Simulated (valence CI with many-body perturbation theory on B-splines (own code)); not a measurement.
# Fr79+: electric-dipole lines

Computed by configuration interaction combined with many-body perturbation theory (CI+MBPT): six valence electrons over a frozen Dirac-Fock core [He], a basis of 9 s, 9 p, 8 d, 6 f, 3 g, 1 h functions for each j, with the one-electron correlation potential Σ1 (screened to all orders), the two-electron term Σ2, the three-electron term Σ3, Breit, model QED; selected single and double excitations, second order for the rest, scaled by the run's own slope (own B-spline code, finite nucleus).

The last digits are not significant, and no measured levels were compared; by estimate large intervals hold to a few tenths of a per cent, small ones and those within an open d or f shell to about a per cent. Among the levels kept, up to 1900 cm⁻¹ of a level comes from second order outside the variational space, and about a tenth of that is noise between levels of different J, which matters for small intervals.

Lines 1 to 50 of 229 in falling wavelength, among levels below 127190 × 10³ cm⁻¹, chosen from the strongest by gf and those to the six lowest levels. Wavelengths and rates use the calculated energies. Electric multipoles are in the length gauge with retardation, E1 and E2 with the static RPA response of the core. Weak lines are less certain than strong ones. Lines between different terms over intervals too small for the method are left out, as are lines whose strength nearly cancels. The highest levels of a list are the least certain.

Levels are named by their leading jj configuration (3d3/2^4 stands for four electrons in 3d with j = 3/2), which in mixed levels can hold well under half, so a name can repeat and another be missing. Letters in brackets count levels of one name in rising energy.

```
λ vac (nm)                               Upper                            Lower   A (s⁻¹)  log gf  Branch %
     13.56      (2s^2 2p1/2^2 2p3/2 3d3/2) J=1   (2s^2 2p1/2^2 2p3/2 3p3/2) J=0  2.25e+08   -2.73       0.0
     11.22      (2s^2 2p1/2^2 2p3/2 3d3/2) J=2   (2s^2 2p1/2^2 2p3/2 3p3/2) J=2  4.12e+08   -2.41       0.0
     10.83  (2s 2p1/2^2 2p3/2^2 3p1/2) J=1 [a]      (2s 2p1/2^2 2p3/2^2 3s) J=0  3.05e+09   -1.79       0.0
     10.39  (2s^2 2p1/2 2p3/2^2 3p1/2) J=1 [a]  (2s^2 2p1/2 2p3/2^2 3s) J=2 [b]  1.32e+08   -3.19       0.0
     10.36      (2s^2 2p1/2^2 2p3/2 3d3/2) J=3   (2s^2 2p1/2^2 2p3/2 3p3/2) J=2  1.80e+08   -2.69       0.0
     9.920      (2s^2 2p1/2^2 2p3/2 3d3/2) J=1   (2s^2 2p1/2^2 2p3/2 3p3/2) J=2  1.01e+09   -2.35       0.0
     9.768  (2s^2 2p1/2 2p3/2^2 3p1/2) J=2 [a]  (2s^2 2p1/2 2p3/2^2 3s) J=2 [b]  3.37e+08   -2.62       0.0
     9.556      (2s 2p1/2^2 2p3/2^2 3p1/2) J=3  (2s 2p1/2^2 2p3/2^2 3s) J=2 [a]  7.44e+09   -1.15       0.0
     9.543  (2s 2p1/2^2 2p3/2^2 3p1/2) J=2 [a]  (2s 2p1/2^2 2p3/2^2 3s) J=2 [a]  2.87e+09   -1.71       0.0
     8.942  (2s^2 2p1/2 2p3/2^2 3p1/2) J=2 [a]      (2s^2 2p1/2 2p3/2^2 3s) J=3  3.35e+09   -1.70       0.1
     8.892  (2s^2 2p1/2 2p3/2^2 3p1/2) J=1 [a]  (2s^2 2p1/2 2p3/2^2 3s) J=1 [a]  2.78e+09   -2.01       0.1
     8.724      (2s^2 2p1/2 2p3/2^2 3p1/2) J=3  (2s^2 2p1/2 2p3/2^2 3s) J=2 [b]  9.82e+09   -1.11       0.2
     8.574  (2s 2p1/2^2 2p3/2^2 3p1/2) J=1 [b]  (2s 2p1/2^2 2p3/2^2 3s) J=2 [b]  1.57e+10   -1.29       0.0
     8.497  (2s 2p1/2^2 2p3/2^2 3p1/2) J=2 [b]  (2s 2p1/2^2 2p3/2^2 3s) J=2 [b]  9.71e+09   -1.28       0.0
     8.455      (2s^2 2p1/2^2 2p3/2 3d3/2) J=2   (2s^2 2p1/2^2 2p3/2 3p3/2) J=1  1.23e+09   -2.18       0.0
     8.431  (2s^2 2p1/2 2p3/2^2 3p1/2) J=2 [a]  (2s^2 2p1/2 2p3/2^2 3s) J=1 [a]  7.32e+09   -1.41       0.2
     8.395      (2s^2 2p1/2^2 2p3/2 3d3/2) J=2   (2s^2 2p1/2^2 2p3/2 3p3/2) J=3  8.83e+08   -2.33       0.0
     8.385  (2s^2 2p1/2 2p3/2^2 3p1/2) J=1 [b]  (2s^2 2p1/2 2p3/2^2 3s) J=1 [b]  1.34e+10   -1.37       0.3
     8.342      (2s^2 2p1/2^2 2p3/2 3p1/2) J=1      (2s^2 2p1/2^2 2p3/2 3s) J=1  3.65e+09   -1.94       0.1
     8.311      (2s^2 2p1/2^2 2p3/2 3p1/2) J=2      (2s^2 2p1/2^2 2p3/2 3s) J=1  1.05e+10   -1.26       0.2
     8.195  (2s^2 2p1/2 2p3/2^2 3p1/2) J=1 [b]      (2s^2 2p1/2 2p3/2^2 3s) J=0  7.32e+09   -1.66       0.2
     8.059  (2s 2p1/2^2 2p3/2^2 3p1/2) J=1 [b]  (2s 2p1/2^2 2p3/2^2 3s) J=1 [b]  3.98e+09   -1.93       0.0
     8.059      (2s^2 2p1/2 2p3/2^2 3p1/2) J=3      (2s^2 2p1/2 2p3/2^2 3s) J=3  1.02e+10   -1.16       0.2
     8.020  (2s^2 2p1/2 2p3/2^2 3p1/2) J=1 [a]  (2s^2 2p1/2 2p3/2^2 3s) J=2 [a]  1.90e+10   -1.26       0.8
     7.992  (2s 2p1/2^2 2p3/2^2 3p1/2) J=2 [b]  (2s 2p1/2^2 2p3/2^2 3s) J=1 [b]  1.23e+10   -1.23       0.0
     7.902      (2s^2 2p1/2^2 2p3/2 3d3/2) J=3   (2s^2 2p1/2^2 2p3/2 3p3/2) J=3  3.55e+09   -1.63       0.0
     7.754      (2s^2 2p1/2^2 2p3/2 3p1/2) J=1      (2s^2 2p1/2^2 2p3/2 3s) J=2  2.18e+10   -1.23       0.5
     7.727      (2s^2 2p1/2^2 2p3/2 3p1/2) J=2      (2s^2 2p1/2^2 2p3/2 3s) J=2  1.36e+10   -1.22       0.2
     7.693      (2s^2 2p1/2^2 2p3/2 3d3/2) J=1   (2s^2 2p1/2^2 2p3/2 3p3/2) J=1  7.66e+08   -2.69       0.0
     7.643  (2s^2 2p1/2 2p3/2^2 3p1/2) J=2 [a]  (2s^2 2p1/2 2p3/2^2 3s) J=2 [a]  1.09e+10   -1.32       0.3
     7.635  (2s 2p1/2^2 2p3/2^2 3p1/2) J=1 [a]  (2s 2p1/2^2 2p3/2^2 3s) J=1 [a]  1.92e+10   -1.30       0.0
     7.565      (2s 2p1/2^2 2p3/2^2 3p1/2) J=0  (2s 2p1/2^2 2p3/2^2 3s) J=1 [a]  2.88e+10   -1.61       0.0
     7.370      (2s^2 2p1/2^2 2p3/2 3d3/2) J=0   (2s^2 2p1/2^2 2p3/2 3p3/2) J=1  4.89e+09   -2.40       0.1
     7.360      (2s 2p1/2^2 2p3/2^2 3p1/2) J=3      (2s 2p1/2^2 2p3/2^2 3s) J=3  1.46e+10   -1.08       0.0
     7.353  (2s 2p1/2^2 2p3/2^2 3p1/2) J=2 [a]      (2s 2p1/2^2 2p3/2^2 3s) J=3  2.48e+10   -1.00       0.0
     6.989      (2s^2 2p1/2 2p3/2^2 3p1/2) J=3  (2s^2 2p1/2 2p3/2^2 3s) J=2 [a]  3.47e+08   -2.75       0.0
     6.229  (2s^2 2p1/2 2p3/2^2 3p1/2) J=2 [b]  (2s^2 2p1/2 2p3/2^2 3s) J=2 [b]  1.08e+10   -1.50       0.2
     5.882  (2s^2 2p1/2 2p3/2^2 3p1/2) J=2 [b]      (2s^2 2p1/2 2p3/2^2 3s) J=3  3.68e+10   -1.02       0.6
     5.836      (2s^2 2p1/2 2p3/2^2 3p1/2) J=0  (2s^2 2p1/2 2p3/2^2 3s) J=1 [b]  6.67e+10   -1.47       1.0
     5.657  (2s^2 2p1/2 2p3/2^2 3p1/2) J=2 [b]  (2s^2 2p1/2 2p3/2^2 3s) J=1 [a]  1.00e+10   -1.62       0.2
     5.291  (2s^2 2p1/2 2p3/2^2 3p1/2) J=2 [b]  (2s^2 2p1/2 2p3/2^2 3s) J=2 [a]  8.99e+09   -1.72       0.1
     4.692  (2s 2p1/2^2 2p3/2^2 3p1/2) J=1 [b]  (2s 2p1/2^2 2p3/2^2 3s) J=2 [a]  4.00e+09   -2.40       0.0
     4.669  (2s 2p1/2^2 2p3/2^2 3p1/2) J=2 [b]  (2s 2p1/2^2 2p3/2^2 3s) J=2 [a]  2.42e+09   -2.40       0.0
     3.755      (2s^2 2p1/2^2 2p3/2 3d5/2) J=2   (2s^2 2p1/2^2 2p3/2 3p3/2) J=2  8.09e+10   -1.07       0.0
     3.735      (2s^2 2p1/2^2 2p3/2 3d5/2) J=1   (2s^2 2p1/2^2 2p3/2 3p3/2) J=0  1.17e+11   -1.13       0.0
     3.560      (2s^2 2p1/2^2 2p3/2 3d5/2) J=3   (2s^2 2p1/2^2 2p3/2 3p3/2) J=2  2.19e+11   -0.54       0.0
     3.513      (2s^2 2p1/2^2 2p3/2 3d5/2) J=4   (2s^2 2p1/2^2 2p3/2 3p3/2) J=3  2.78e+11   -0.33      49.1
     3.392      (2s^2 2p1/2^2 2p3/2 3d5/2) J=1   (2s^2 2p1/2^2 2p3/2 3p3/2) J=2  1.45e+10   -2.13       0.0
     3.384      (2s^2 2p1/2^2 2p3/2 3d5/2) J=2   (2s^2 2p1/2^2 2p3/2 3p3/2) J=1  1.92e+11   -0.78       0.0
     3.374      (2s^2 2p1/2^2 2p3/2 3d5/2) J=2   (2s^2 2p1/2^2 2p3/2 3p3/2) J=3  7.91e+09   -2.17       0.0
```

Timing: the calculation behind this took 4.7 min (wall time) on one thread of Intel Xeon at 2.3 GHz. The host was shared with other jobs, which can slow a run.
